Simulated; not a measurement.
Species: Sb9+. Configuration: [Kr] 4d6 (the NIST ground configuration). Calculated with a radial shooting solver on a logarithmic mesh with Libxc functionals: scalar-relativistic Kohn-Sham, AM05, spin-polarised, spherical densities, point nucleus; open shells are filled with parallel spins first (spin-orbit coupling, left out, can overturn this in heavy ions).

Local quantities along the radius. ELF = 1/(1 + alpha^2) is the electron localisation function; alpha = (tau - tau_W)/tau_unif compares the Pauli kinetic energy density with that of the uniform gas (summed over spins); s = |grad rho|/(2 (3 pi^2)^(1/3) rho^(4/3)) is the reduced gradient; 4 pi r^2 rho is in e/bohr. tau is taken from the large components.

r (bohr),ELF,alpha,s,4 pi r^2 rho
0.002384,0.999,0.02531,0.5613,7.334
0.003079,0.999,0.02750,0.5329,10.99
0.003977,0.999,0.03098,0.5166,16.12
0.005138,0.999,0.03649,0.5113,23.03
0.006637,0.998,0.04538,0.5171,31.79
0.008573,0.996,0.06034,0.5347,42.00
0.01099,0.993,0.08601,0.5642,52.17
0.01419,0.982,0.1367,0.6088,60.97
0.01833,0.944,0.2428,0.6659,65.63
0.02368,0.816,0.4752,0.7192,64.75
0.03059,0.535,0.9330,0.7130,60.04
0.03951,0.330,1.426,0.5625,57.21
0.05104,0.379,1.281,0.3475,62.59
0.06541,0.605,0.8080,0.2851,75.10
0.08449,0.751,0.5756,0.3662,84.46
0.1091,0.680,0.6854,0.4926,78.44
0.141,0.394,1.241,0.5040,63.17
0.1821,0.351,1.361,0.2759,59.48
0.2352,0.642,0.7467,0.2379,68.59
0.3015,0.769,0.5482,0.4193,64.70
0.3894,0.560,0.8862,0.6856,40.26
0.503,0.195,2.034,0.5498,22.29
0.6498,0.542,0.9196,0.2350,22.15
0.8394,0.796,0.5056,0.4672,20.81
1.084,0.694,0.6635,0.9107,11.28
1.389,0.336,1.405,1.792,3.438
1.795,0.044,4.686,4.202,0.5143
2.318,0.002,25.51,12.60,0.03428
2.995,0.000,266.2,53.31,0.0008097

On this mesh the ELF has minima near r = 0.045, 0.16, 0.50 bohr, which separate the shells, and maxima near 0.084 (0.75), 0.30 (0.77), 0.84 (0.80).

Run time: the calculation behind this took 0.2 s of wall time on one thread (processor not recorded).
